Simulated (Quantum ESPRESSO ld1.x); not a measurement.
All-electron atom: the palladium ion Pd+ in [Ar] 3d10 4s2 4p5 4d10 (not the ground configuration). All-electron calculation, scalar-relativistic Kohn-Sham, LDA (Slater exchange, Perdew-Wang correlation), spin-polarised, spherical densities, point nucleus; open shells are filled with parallel spins first. Program: ld1.x of Quantum ESPRESSO 7.5.

Unscreened Slater integrals over Kohn-Sham orbitals (eV). They are taken over the spin-up orbitals. Empty in this configuration: 5s.

integral,value
"F0(4d,4d)",17.442
"F2(4d,4d)",8.5316
"F4(4d,4d)",5.5272
"F0(4d,4p)",19.941
"F2(4d,4p)",9.6247
"G1(4d,4p)",12.036
"G3(4d,4p)",7.3146
"F0(4d,4s)",20.573
"G2(4d,4s)",8.7484
"F0(4d,5s)",10.607
"G2(4d,5s)",1.8831
"F0(4p,4p)",23.720
"F2(4p,4p)",12.395
"F0(4p,4s)",24.775
"G1(4p,4s)",16.769
"F0(4p,5s)",11.031
"G1(4p,5s)",0.66217
"F0(4s,4s)",25.999
"F0(4s,5s)",11.120
"G0(4s,5s)",0.43039
"F0(5s,5s)",8.7152

Derived for the open shells (J is the average intra-shell exchange parameter used in DFT+U). 4p: J = F2/5 = 2.479 eV.

Time and hardware: the calculation behind this took 0.87 s of wall time on one thread (processor not recorded).
